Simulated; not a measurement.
Program: an electronic-structure code.

Input file:

```yaml
crystal:
  periodic: [false, false, false]
  atoms:
    - { symbol: Si, position_ang: [-0.182697, 0.430862, 0.077956] }
    - { symbol: "N", position_ang: [-0.009232, 0.214269, 1.757637] }
    - { symbol: H, position_ang: [-0.166594, 0.98183, 2.412913] }
    - { symbol: H, position_ang: [0.654713, -0.48917, 2.11055] }
    - { symbol: F, position_ang: [1.059091, 1.174098, -0.680351] }
    - { symbol: H, position_ang: [-1.419961, 1.180505, -0.267994] }
    - { symbol: F, position_ang: [-0.20899, -1.065431, -0.596812] }
    - { symbol: S, position_ang: [1.531347, -2.884316, 1.754057] }
    - { symbol: H, position_ang: [0.958975, -2.530058, 0.567138] }
    - { symbol: H, position_ang: [0.315746, -3.214188, 2.271907] }
basis:
  gaussian: { orbitals: def2-SVP }
hamiltonian:
  xc: pbe
  dispersion: d4
neb:
  order_check: false
  images: 7
  f_tol: 0.05
  max_iterations: 8
  final_atoms:
    - { symbol: Si, position: [0.43458963, -0.13877526, -0.01051202] }
    - { symbol: "N", position: [-0.22750291, -0.64454121, 2.07527895] }
    - { symbol: H, position: [-0.75628935, -1.52797924, 2.11322819] }
    - { symbol: H, position: [-0.88711803, 0.09898684, 2.34545021] }
    - { symbol: F, position: [0.85377378, 0.25154018, -1.55903002] }
    - { symbol: H, position: [0.87776408, 1.09988533, 0.70016113] }
    - { symbol: F, position: [-1.20082531, -0.25005708, -0.21810686] }
    - { symbol: S, position: [1.59296576, -1.96665259, -0.04263116] }
    - { symbol: H, position: [1.33857112, -2.44199082, 1.20662355] }
    - { symbol: H, position: [0.50646924, -0.68201515, 2.79653904] }
  initial_path: idpp
```

Command:

```bash
$ dft run input.yaml --threads 2 --pin off --max-ram 3072MiB --backend cpu --events-out ev --progress --plain --runs-dir out
```

Task: What happens when this is run?

Result: The program refused the input.

```
Error: 10 input errors — fix all and re-run
  1. invalid value for `neb.final_atoms`: atom 0 takes position alone, and under basis.gaussian position_ang alone
  2. invalid value for `neb.final_atoms`: atom 1 takes position alone, and under basis.gaussian position_ang alone
  3. invalid value for `neb.final_atoms`: atom 2 takes position alone, and under basis.gaussian position_ang alone
  4. invalid value for `neb.final_atoms`: atom 3 takes position alone, and under basis.gaussian position_ang alone
  5. invalid value for `neb.final_atoms`: atom 4 takes position alone, and under basis.gaussian position_ang alone
  6. invalid value for `neb.final_atoms`: atom 5 takes position alone, and under basis.gaussian position_ang alone
  7. invalid value for `neb.final_atoms`: atom 6 takes position alone, and under basis.gaussian position_ang alone
  8. invalid value for `neb.final_atoms`: atom 7 takes position alone, and under basis.gaussian position_ang alone
  9. invalid value for `neb.final_atoms`: atom 8 takes position alone, and under basis.gaussian position_ang alone
 10. invalid value for `neb.final_atoms`: atom 9 takes position alone, and under basis.gaussian position_ang alone
```

Cost: the PBE-D4/def2-SVP path search behind this (10 atoms in its input) lasted 0.03 s of wall time on 2 threads of AMD EPYC 9R45 (Zen 5). The host was shared, so the time is rough. The program was a development build.
